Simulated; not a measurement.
Reactions of H₆O₂SiSn (`O[SiH2][SnH2][OH]`).

Gas-phase electronic energies from the program, PBE0-D4/def2-TZVP geometries. CCSD(T)/CBS adds triple-zeta CCSD(T) − MP2 to the extrapolated MP2 energy (def2 sets, frozen cores). This one scheme is used for every species. Functionals use def2-TZVPP. B3LYP here is the variant with VWN-RPA as its local correlation; programs differ in this. Elements past krypton have def2 core potentials. For Ge, Se, Sn, Te outer-core shells are correlated without core-valence functions, which leaves a few kJ/mol of doubt a bond. Scalar relativity is left out up to krypton. Each species was taken in one conformer, which may not be the lowest.

```tsv
reaction	CCSD/CBS(def2) (kJ/mol)	B3LYP-D4 (kJ/mol)	r2SCAN-D4 (kJ/mol)	CCSD(T)/CBS(def2) (kJ/mol)
`O[SiH2][SnH2][OH]` + `C[SeH]` → `C[Se][SiH2]O` + `[OH][SnH3]`	-50	-47	-50	-50
`O[SiH2][SnH2][OH]` + CH₃OH → `O[CH2][SnH2][OH]` + `O[SiH3]`	41	47	49	41
`O[SiH2][SnH2][OH]` + `SC[TeH]` → `O[SiH2]C[TeH]` + `[OH][SnH2][SH]`	-129	-121	-127	-130
`O[SiH2][SnH2][OH]` + `[SiH3][SeH]` → `O[SiH2][SiH2][SeH]` + `[OH][SnH3]`	18	14	12	16
`O[SiH2][SnH2][OH]` + `C[NH][GeH2][F]` → `C[NH][SnH2][OH]` + `O[SiH2][GeH2][F]`	30	28	28	29
`O[SiH2][SnH2][OH]` + BH₃ → `B[SiH2]O` + `[OH][SnH3]`	39	40	35	40
`O[SiH2][SnH2][OH]` + `C[SiH](N)O` → `C[SiH](O)N[SiH2]O` + `[OH][SnH3]`	-65	-64	-64	-64
`O[SiH2][SnH2][OH]` + H₂O → `[OH][SnH2][OH]` + `O[SiH3]`	-15	-13	-14	-15
`O[SiH2][SnH2][OH]` + H₂S → `[OH][SnH2][SH]` + `O[SiH3]`	-56	-52	-53	-55
`O[SiH2][SnH2][OH]` + `N[SiH2][AlH2]` → `O[SiH2]N[SiH2][AlH2]` + `[OH][SnH3]`	-62	-60	-59	-61
```

Largest T1 diagnostic: 0.014, for `[OH][SnH2][OH]`.

Wall-clock times of runs on species here (3 to 15 atoms): PBE0-D4/def2-TZVPP single point (24 runs), 0.2 to 4.7 s each on 2 to 4 threads, plus one NVIDIA H100 GPU for one of the runs; CCSD(T)/def2-TZVPP single point (24 runs), 0.3 s to 4.4 min each on 2 to 4 threads, plus one NVIDIA H100 GPU for one of the runs. They ran on various AMD EPYC, Arm Neoverse and Intel Xeon processors (where recorded). Some hosts and some GPUs were shared, and the program was a development build.
